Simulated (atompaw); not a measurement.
## Scattering properties, PAW (atompaw) potential for Cd

Cd, PAW, made with atompaw 4.2.0.5 (PBEsol, scalar-relativistic). Core [Ar] 3d10, reference 4s2 4p6 4d10 5s2 5p0. Waves: 4s (bound): rc 1.65 bohr; 5s (bound): rc 1.90 bohr; 4p (bound): rc 1.45 bohr; 5p (bound, empty): rc 1.90 bohr; 4d (bound): rc 1.90 bohr; 4d channel at 3.6 Ry: rc 1.90 bohr. Local part: bessel scheme, radius 1.45 bohr. Core correction: smooth core density matched at 1.55 bohr. Augmentation charge: besselshape compensation charge, radius 1.50 bohr; PAW radius 1.90 bohr; waves and projectors: custom rrkj gramschmidtortho.

The phase is arctan(r·u′/u) with u = r·R(r), unwrapped; energies in Ry, scanned from -10 to 5 Ry. A pole is an energy at which the radial function vanishes at the test radius. The pseudo phase is shifted by a multiple of π to meet the all-electron one at the reference energy, and phase errors are pseudo minus all-electron; the curves can meet again beyond the range given. Levels narrower than the energy grid can be missing from the lists of poles.

```tsv
channel	radius (bohr)	reference energy (Ry)	poles, all-electron	poles, pseudo	unbroken range about the reference energy with phases within 0.05 rad	phase error 1 Ry above the reference energy (rad)
s	1.90	-0.42	-7.65	-7.65	the whole range	-0.001
p	1.90	-0.08	-4.66	-4.66	the whole range	-0.001
d	1.90	-0.86	-0.04	-0.03	the whole range	+0.003
```

Phases in the p channel:

```tsv
E (Ry)	all-electron	pseudo
-10.00	1.387	1.387
-9.52	1.381	1.381
-9.04	1.374	1.373
-8.56	1.365	1.365
-8.08	1.355	1.355
-7.60	1.343	1.342
-7.12	1.327	1.326
-6.64	1.303	1.302
-6.16	1.263	1.262
-5.68	1.167	1.166
-5.20	0.396	0.394
-4.72	-1.538	-1.538
-4.24	-1.690	-1.690
-3.76	-1.745	-1.746
-3.28	-1.781	-1.781
-2.80	-1.811	-1.811
-2.32	-1.840	-1.840
-1.84	-1.872	-1.872
-1.36	-1.908	-1.909
-0.88	-1.954	-1.954
-0.40	-2.012	-2.012
0.08	-2.093	-2.093
0.56	-2.211	-2.212
1.04	-2.397	-2.399
1.52	-2.705	-2.710
2.00	-3.170	-3.184
2.48	-3.665	-3.684
2.96	-4.016	-4.034
3.44	-4.228	-4.244
3.92	-4.361	-4.375
4.40	-4.450	-4.463
4.88	-4.513	-4.525
```

Run time: the atompaw run behind this took 5.2 s (wall time) on one thread (processor not recorded).
